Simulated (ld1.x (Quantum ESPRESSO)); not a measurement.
**Before and after: TM potential for Po (Z = 84)**

- Element: Po (Z = 84)
- Generator: ld1.x (Quantum ESPRESSO) 7.5
- Type: norm-conserving Troullier–Martins (Kleinman–Bylander form)
- Functional: PBE
- Relativity: scalar-relativistic
- Frozen core: [Xe] 4f14 5d10
- Valence charge: 6
- Reference configuration: 6s2 6p4
- Partial waves: 6s (bound): rc 1.95 bohr; 6p (bound): rc 2.00 bohr; 6d channel at 0.4 Ry: rc 2.05 bohr
- Local potential: all-electron potential smoothed inside 1.85 bohr (lloc = -1)
- Core correction: none

Change: wave 6p (bound): rc 2.00 bohr becomes 6p (bound): rc 2.60 bohr.

Cutoffs: the cutoffs (Ry, on a coarse ladder) from which the occupation-weighted sum of valence levels, in a spherical-Bessel basis at the reference potential, stays within 10 and 1 mRy of its value at 400 Ry; they do not see the model core or the augmentation charge, which bear on the density cutoff. Errors are all-electron minus pseudo energies relative to the spin-unpolarised reference configuration.

Q: How do hardness, ghosts and transferability respond?

A: The potential gets neither clearly harder nor softer (30 Ry and 50 Ry → 30 Ry and 45 Ry); both files keep a bound ghost (d, s); of the 6 tests that both files solve, the error grows in 3 and shrinks in 0 by more than 15 % and 0.3 meV (median size 8.4 → 8.6 meV). More of the atom is replaced by a form fitted at one configuration, so other configurations suffer.

| quantity | base | changed |
| --- | --- | --- |
| cutoff, loose | 30 Ry | 30 Ry |
| cutoff, tight | 50 Ry | 45 Ry |
| loose cutoff by channel (10 mRy a level) | s 25 Ry, p 10 Ry | s 25 Ry, p 8 Ry |
| bound ghosts | d, s | d, s |
| tests counted (converged, no solver errors) | 6 of 7 | 6 of 7 |
| error for 6s2 6p3, meV [ΔE 9.21 eV] | -1.3 | -1.6 |
| error for 6s2 6p2, meV [ΔE 26.20 eV] | -4.5 | -6.3 |
| error for 6s2 6p1, meV [ΔE 51.71 eV] | -19 | -24 |
| error for 6s1 6p4, meV [ΔE 21.36 eV] | +22 | +19 |
| error for 6s1 6p5, meV [ΔE 11.46 eV] | +12 | +11 |
| error for 6s2 6p4.3, meV [ΔE -1.38 eV] | +1.0 | +1.0 |

Base: Tests not counted: 6s2 6p0 (solver errors, printed error -21.3 eV). Changed file: Tests not counted: 6s2 6p0 (solver errors, printed error -21.7 eV). A true bound ghost makes a file unfit for plane-wave use even where its test errors are small: the radial tests pick states by their node count and pass the ghost by. Where a test does run into it, the solver fails or the error is huge.

Run times: of two timed runs behind this, the shorter needed 1.8 s of wall time and the longer 2 s, on one thread (processor not recorded).
